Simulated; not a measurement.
All-electron atom: No I in [Rn] 5f14 7s2.

All-electron calculation, scalar-relativistic Kohn-Sham, PBE, spin-polarised, spherical densities, finite nucleus; Fermi nuclear charge, rms radius 5.9 fm (estimated from 0.836 A^(1/3) + 0.57 fm). Program: a radial shooting solver on a logarithmic mesh with Libxc functionals.

Energy parts (eV):
| part | energy |
|---|---|
| total | -994349.05 |
| kinetic | 1228765.15 |
| electron-nucleus | -2572473.71 |
| Hartree | 364912.85 |
| exchange-correlation | -15553.34 |

Orbitals (lengths in bohr, moments of r in powers of bohr; r(90%) holds 90 % of the orbital's charge):
\begin{tabular}{lrrrrr}
orbital & occ. & eigenvalue (eV) & r(90%) & <r^2> & <1/r> \\ \hline
1s & 2 & -149938.0 & 0.0218 & 0.0001927 & 149.8 \\
2s & 2 & -29212.54 & 0.0765 & 0.002838 & 35.39 \\
2p & 6 & -23256.10 & 0.0770 & 0.002706 & 27.63 \\
3s & 2 & -7607.097 & 0.186 & 0.01824 & 12.89 \\
3p & 6 & -5991.164 & 0.199 & 0.02052 & 10.75 \\
3d & 10 & -4807.525 & 0.188 & 0.01727 & 9.832 \\
4s & 2 & -2046.092 & 0.386 & 0.08242 & 5.651 \\
4p & 6 & -1520.626 & 0.426 & 0.09938 & 4.814 \\
4d & 10 & -1069.465 & 0.450 & 0.1073 & 4.337 \\
4f & 14 & -619.1130 & 0.451 & 0.1005 & 3.996 \\
5s & 2 & -471.9116 & 0.768 & 0.3328 & 2.627 \\
5p & 6 & -302.4368 & 0.882 & 0.4331 & 2.217 \\
5d & 10 & -146.5807 & 1.04 & 0.5823 & 1.864 \\
5f & 14 & -5.8256 & 1.71 & 1.408 & 1.279 \\
6s & 2 & -63.6491 & 1.72 & 1.629 & 1.104 \\
6p & 6 & -25.6416 & 2.29 & 2.778 & 0.8260 \\
7s & 2 & -4.1150 & 5.64 & 16.29 & 0.3307 \\
\end{tabular}

The highest occupied level is 7s at -4.115 eV. The density falls to 0.001 e/bohr^3 at r = 4.95 bohr. The electron density at the nucleus is 1.637e+07 e/bohr^3 (large components only).

Run on one thread of a shared host, so times are rough (Arm Neoverse N1): 0.51 s of CPU time, 0.51 s wall, 16 iterations on 2440 mesh points.
